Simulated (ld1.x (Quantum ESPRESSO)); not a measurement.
# Ga (Z = 31): PAW pseudisation with PBE, scalar-relativistic reference atom.

ld1.x (Quantum ESPRESSO) 7.5 input, shortened:

```
&input
   title='Ga', zed=31., rel=1, dft='PBE', iswitch=3,
   config='[Ar] 3d10 4s2 4p0'
 /
 &inputp
   pseudotype=3, lpaw=.true., tm=.true., lloc=-1, rcloc=1.25,
   nlcc=.true., new_core_ps=.true., rcore=0.70,
   which_augfun='PSQ', rmatch_augfun=1.05
 /
6
4S  1  0   2.00   0.00  1.50  1.75  0.0
4S  1  0   0.00   1.50  1.50  1.75  0.0
4P  2  1   0.00   0.00  1.90  2.20  0.0
4P  2  1   0.00  -0.35  1.90  2.20  0.0
3D  3  2  10.00   0.00  1.15  1.35  0.0
3D  3  2   0.00  -0.80  1.15  1.35  0.0
 &test
   configts(1)='3d10 4s2 4p0'
 /
```

Question: Estimate the cutoffs (Ry, on a coarse ladder) from which the occupation-weighted sum of valence levels, in a spherical-Bessel basis at the reference potential, stays within 10 and 1 mRy of its value at 400 Ry.

Answer: 70 Ry and 140 Ry.

Question: Does the potential have ghost states?

Answer: No extra level below or beside the all-electron valence levels (s, p, d, f tested).

Question: Is the overlap operator S = 1 + Σ q|β⟩⟨β| positive definite (Bessel basis up to 400 Ry)?

Answer: Yes: its lowest eigenvalue is 0.40 (s channel).

Question: Which valence shell sets the plane-wave cutoff?

Answer: 3d: its level needs 70 Ry to come within 1 mRy, against 12 Ry for 4s.

Question: Tests: 3d10 4s2 4p1; 3d10 4s1 4p0; 3d10 4s0 4p0; 3d9 4s2 4p1; 3d10 4s2 4p0.5; 3d9 4s2 4p2; 3d10 4s2 4p1.3. Which has the largest error in its energy relative to the reference configuration, and how large is it?

Answer: 3d9 4s2 4p1, with -203 meV (all-electron minus pseudo) on +22.01 eV.

Timing: the calculation behind this needed 2 s on one thread (processor not recorded).
